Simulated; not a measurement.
`[CH3][SnH]([OH])[OH]` + `CB[SiH2][AlH2]` → `[CH3][SnH]([OH])[AlH2]` + `CB[SiH2]O`  (redistribution)

Program: an electronic-structure code. Geometries: PBE0-D4/def2-TZVP. ΔE: electronic, gas phase. CCSD(T)/CBS adds triple-zeta CCSD(T) − MP2 to the extrapolated MP2 energy (def2 sets, frozen cores). Functionals use def2-TZVPP. B3LYP here is the variant with VWN-RPA as its local correlation; programs differ in this. def2 core potentials past Kr. For Sn outer-core shells are correlated without core-valence functions, which leaves a few kJ/mol of doubt a bond. Each species was taken in one conformer, which may not be the lowest.

`[CH3][SnH]([OH])[OH]`:

Z-matrix (Å, degrees):
```
C
Sn 1 2.120
H 1 1.090 2 110.0
H 1 1.090 2 108.6 3 -119.3
H 1 1.090 2 110.0 3 120.7
O 2 1.968 1 111.9 3 -168.9
O 2 1.967 1 103.5 3 76.5
H 2 1.704 1 120.0 3 -48.1
H 6 0.960 2 113.1 1 -57.3
H 7 0.960 2 113.6 1 -179.6
```

`CB[SiH2][AlH2]`:

Cartesian coordinates in Å:
```
C -1.877 -0.265 -0.689
B -0.877 -0.562 0.465
Si 0.550 0.705 1.037
Al 2.430 0.030 -0.404
H -2.056 -1.128 -1.337
H -1.664 0.617 -1.296
H -2.841 -0.083 -0.187
H -0.927 -1.634 1.005
H 0.241 2.134 0.726
H 0.959 0.591 2.466
H 3.589 -0.914 0.135
H 2.474 0.509 -1.920
```

`[CH3][SnH]([OH])[AlH2]`:

```xyz
11

C    -1.738   -0.677    0.580
Sn   -0.012    0.543    0.263
O     1.064    0.054    1.863
Al    1.478    0.088   -1.913
H    -2.487   -0.492   -0.190
H    -1.455   -1.729    0.562
H    -2.158   -0.436    1.557
H    -0.456    2.199    0.467
H     1.888    0.540    1.930
H     0.817   -0.301   -3.305
H     3.059    0.210   -1.815
```

`CB[SiH2]O`:

Cartesian coordinates in Å:
```
C -0.894 0.977 -1.046
B -0.757 -0.414 -0.371
Si 0.771 -0.978 0.814
O 2.041 0.087 0.899
H 0.027 1.553 -1.145
H -1.549 1.541 -0.357
H -1.431 0.963 -1.998
H -1.655 -1.204 -0.503
H 1.372 -2.244 0.311
H 0.225 -1.253 2.182
H 1.851 0.972 1.212
```

(1) Is it downhill or uphill in electronic energy at CCSD(T)/CBS, and by how much? (An estimate is asked.)

(2) What do these levels give: PBE-D4, r2SCAN-D4, B3LYP-D4, ωB97X-V, ωB97M-V, B2PLYP, PBE0, HF/def2-TZVPP, SCS-MP2/def2-TZVPP, CCSD(T)/def2-TZVPP, HF/def2-QZVPP, SCS-MP2/def2-QZVPP? (Best estimate.)

Largest T1 diagnostic among the species: 0.014.

Results:

(1) The calculation gave: Downhill: ΔE = -61.6 kJ/mol.

(2) The program gave: PBE-D4 -49.2, r2SCAN-D4 -56.6, B3LYP-D4 -65.0, ωB97X-V -61.7, ωB97M-V -66.5, B2PLYP -65.6, PBE0 -58.9, HF/def2-TZVPP -83.5, SCS-MP2/def2-TZVPP -68.3, CCSD(T)/def2-TZVPP -61.1, HF/def2-QZVPP -83.0, SCS-MP2/def2-QZVPP -68.4 kJ/mol.

In def2-TZVPP, CCSD(T) changes the Hartree–Fock value by +22.4 kJ/mol (the triples alone add +5.1 kJ/mol) and MP2 changes it by +17.4 kJ/mol. From PBE to PBE0 (25 % exact exchange), in def2-TZVPP and without D4, ΔE moves by −8.7 kJ/mol.

Wall times of runs on species here (10 to 12 atoms): PBE-D4/def2-TZVPP single point (4 runs), 1.8 to 4.3 s each; B3LYP-D4/def2-TZVPP single point (4 runs), 3.1 to 8.5 s each; wB97X-V/def2-TZVPP single point (4 runs), 6 to 15 s each; wB97M-V/def2-TZVPP single point (4 runs), 8.5 to 21 s each; PBE0-D4/def2-TZVP relaxation (4 runs), 37 s to 3.6 min each; CCSD(T)/def2-TZVPP single point (4 runs), 2.4 to 11 min each. They ran on 2 to 4 threads of Arm Neoverse V1 or Arm Neoverse V2 (where recorded). Some hosts were shared, and the program was a development build.
